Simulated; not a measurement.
Reactions of CBF5O, SMILES `FB(F)OC(F)(F)F`.

Program: an electronic-structure code. Geometries: PBE0-D4/def2-TZVP. ΔE: electronic, gas phase. CCSD(T)/CBS is the MP2 limit (def2-TZVPP, def2-QZVPP) plus CCSD(T) − MP2 in def2-TZVPP, frozen cores. This one scheme is used for every species, atoms too. For atomizations the MP2-based limit and the directly extrapolated one differ by several kJ/mol either way, and by 10 to 25 for some Ge, Se and Sn compounds, so smaller differences from it don't rank the levels. Open shells (•) are unrestricted, without spin–orbit coupling. Spin–orbit coupling would lower the free atoms: a little for B, C, F, O. def2 core potentials past Kr. For Br, Sn outer-core shells are correlated without core-valence functions, so the limit isn't a true one: a few kJ/mol of doubt a bond, and 10 to 20 or more in all where bonds break to atoms. Scalar relativity is left out up to krypton. One conformer a species, not always the lowest.

```tsv
reaction	HF/CBS(def2) (kJ/mol)	MP2/CBS(def2) (kJ/mol)	CCSD(T)/CBS(def2) (kJ/mol)
`FB(F)OC(F)(F)F` + dimethylamine → `CN(C)B(F)F` + `OC(F)(F)F`	-9	-26	-23
`FB(F)OC(F)(F)F` + `C=N` → `C=NB(F)F` + `OC(F)(F)F`	46	37	40
`FB(F)OC(F)(F)F` + `O[SiH](Cl)Cl` → `FC(F)(F)O[SiH](Cl)Cl` + `OB(F)F`	-4	-9	-8
`FB(F)OC(F)(F)F` + H₂ → `FBOC(F)(F)F` + H–F	115	108	108
`FB(F)OC(F)(F)F` + `C=[N][SnH3]` → `C=NB(F)F` + `FC(F)(F)[O][SnH3]`	-12	-12	-12
`FB(F)OC(F)(F)F` → B• + C• + 5 F• + O•	2631	3940	3720
`FB(F)OC(F)(F)F` + HCl → `FB(F)Cl` + `OC(F)(F)F`	37	24	28
`FB(F)OC(F)(F)F` + CH₃OH → `COB(F)F` + `OC(F)(F)F`	-30	-32	-31
`FB(F)OC(F)(F)F` + `ClBBr` → `FB(F)Br` + `FC(F)(F)OBCl`	3	2	1
`FB(F)OC(F)(F)F` + SiH₄ → `FB(F)[SiH3]` + `OC(F)(F)F`	147	127	124
```

Largest T1 diagnostic: 0.014, for `C=[N][SnH3]`.

Wall-clock times of runs on species here (2 to 12 atoms): PBE0-D4/def2-TZVPP single point (23 runs), 0.05 to 8.5 s each on 2 to 4 threads, plus one NVIDIA H100 GPU for one of the runs; PBE0-D4/def2-TZVP vibrational analysis (20 runs), 0.15 s to 3.2 min each on 2 to 4 threads. They ran on various AMD EPYC, Arm Neoverse and Intel Xeon processors (where recorded). Some hosts and some GPUs were shared, and the program was a development build.
